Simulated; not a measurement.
`C[SiH](O)O[SiH3]` + `CCO` → `CCO[SiH3]` + `C[SiH](O)O`  (ligand exchange at the Si–O bond)

Calculated with an electronic-structure code (gas phase, PBE0-D4/def2-TZVP geometries, no zero-point term in ΔE). CBS: MP2 limit from def2 TZ/QZ plus the TZ coupled-cluster correction, frozen cores. DFT in def2-TZVPP. HSE06 is defined as in plane-wave codes. Each species was taken in one conformer, which may not be the lowest.

`C[SiH](O)O[SiH3]`:

Z-matrix (Å, degrees):
```
C
Si 1 1.853
H 1 1.093 2 110.5
H 1 1.094 2 111.1 3 -119.4
H 1 1.092 2 110.9 3 120.1
O 2 1.643 1 112.4 3 -177.9
O 2 1.637 1 107.1 3 59.7
H 2 1.481 1 112.9 3 -60.6
H 6 0.958 2 118.3 1 -50.8
Si 7 1.635 2 143.4 1 -176.3
H 10 1.487 7 110.7 2 35.1
H 10 1.486 7 110.1 2 -85.6
H 10 1.484 7 108.3 2 155.1
```

`CCO`:

```xyz
9

C     0.624   -0.088    0.661
C    -0.093    0.021   -0.668
O    -1.475   -0.256   -0.570
H     1.697    0.083    0.538
H     0.478   -1.079    1.096
H     0.251    0.656    1.371
H     0.303   -0.715   -1.372
H     0.076    1.013   -1.109
H    -1.862    0.365    0.053
```

`CCO[SiH3]`:

Z-matrix (Å, degrees):
```
C
C 1 1.508
H 1 1.092 2 110.5
H 1 1.093 2 110.4 3 120.1
H 1 1.092 2 110.5 3 -119.9
O 2 1.416 1 109.3 3 59.9
H 2 1.098 1 110.3 3 -60.9
H 2 1.099 1 110.3 3 -179.2
Si 6 1.642 2 122.3 1 -180.0
H 9 1.491 6 111.0 2 59.9
H 9 1.481 6 106.6 2 -180.0
H 9 1.491 6 111.0 2 -59.9
```

`C[SiH](O)O`:

Cartesian coordinates in Å:
```
C -1.344 -0.180 -0.009
Si 0.439 0.226 -0.305
O 0.889 1.158 0.976
O 1.380 -1.116 -0.458
H -1.475 -0.698 0.946
H -1.945 0.732 0.024
H -1.734 -0.820 -0.803
H 0.665 0.943 -1.584
H 1.776 1.519 0.964
H 1.349 -1.763 0.249
```

```csv
level,ΔE (kJ/mol),difference from CCSD(T)/CBS
LDA (SPW92),8.3,-6.2
revPBE-D4,10.8,-3.7
r2SCANh-D4,13.8,-0.7
r2SCAN0-D4,14.8,0.3
HSE06-D4,14.1,-0.4
CAM-B3LYP-D4,14.5,0.0
ωB97M-V,13.2,-1.3
B2PLYP,13.3,-1.2
BLYP,11.6,-2.9
r2SCANh,13.4,-1.1
r2SCAN0,14.3,-0.2
CAM-B3LYP,13.4,-1.1
HF/def2-TZVPP,19.5,5.0
CCSD(T)/def2-TZVPP,14.4,-0.1
HF/def2-QZVPP,20.4,5.9
MP2/CBS(def2),13.0,-1.5
CCSD(T)/CBS,14.5,0
```

Largest T1 diagnostic among the species: 0.011.

In def2-TZVPP, CCSD(T) changes the Hartree–Fock value by −5.2 kJ/mol (the triples alone add −1.0 kJ/mol) and MP2 changes it by −6.7 kJ/mol. Leaving LDA and LC-ωPBE aside and taking each functional with its dispersion term where it has one, the values, not all of them listed here, spread over 7.1 kJ/mol, from revPBE-D4 to BHLYP-D4.

CCSD(T)/CBS has its own doubt, a few kJ/mol and more with outer-core shells, so smaller differences from it don't rank the levels.

Wall times of runs on species here (9 to 13 atoms): revPBE-D4/def2-TZVPP single point (4 runs), 1.6 to 2.5 s each; BHLYP-D4/def2-TZVPP single point (4 runs), 2 to 4.4 s each; B3LYP-D4/def2-TZVPP single point (4 runs), 2.5 to 7 s each; r2SCAN0-D4/def2-TZVPP single point (4 runs), 3.2 to 7.5 s each; MP2/def2-QZVPP single point (4 runs), 15 to 33 s each; PBE0-D4/def2-TZVP vibrational analysis (4 runs), 63 s to 3.4 min each. They ran on 2 to 4 threads of Arm Neoverse V1 (where recorded). Some hosts were shared, and the program was a development build.
